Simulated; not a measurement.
Reactions of C4H5F3O, SMILES `C=CCOC(F)(F)F`.

Isolated molecules relaxed with PBE0-D4/def2-TZVP; ΔE leaves out vibrations. CCSD(T)/CBS adds triple-zeta CCSD(T) − MP2 to the extrapolated MP2 energy (def2 sets, frozen cores). This one scheme is used for every species. Elements past krypton have def2 core potentials. For In, Sn outer-core shells are correlated without core-valence functions, which leaves a few kJ/mol of doubt a bond. Each species was taken in one conformer, which may not be the lowest.

Task: Order these by ΔE at CCSD(T)/CBS, lowest first. (Best estimate.)
A. `C=CCOC(F)(F)F` + `CF` → `FCCOC(F)(F)F` + `C=C`
B. `C=CCOC(F)(F)F` + `[OH][SnH3]` → `FC(F)(F)[O][SnH3]` + `C=CCO`
C. `C=CCOC(F)(F)F` + `[Cl][InH2]` → `C=C[CH2][InH][Cl]` + `OC(F)(F)F`
D. `C=CCOC(F)(F)F` + `[OH][AlH2]` → `C=CC[O][AlH2]` + `OC(F)(F)F`
E. `C=CCOC(F)(F)F` + `C=CCS` → `C=CCSC(F)(F)F` + `C=CCO`

Result: C (-76.9 kJ/mol), B (-21.1 kJ/mol), A (+0.8 kJ/mol), D (+11.5 kJ/mol), E (+27.3 kJ/mol).

Largest T1 diagnostic: 0.014, for `[OH][SnH3]`.

Wall times of runs on species here: PBE0-D4/def2-TZVP vibrational analysis (10 runs), 5.5 s to 4 min each. They ran on 2 to 4 threads of AMD EPYC 7R13 or Arm Neoverse V1 (where recorded). Some shared hosts; development build.
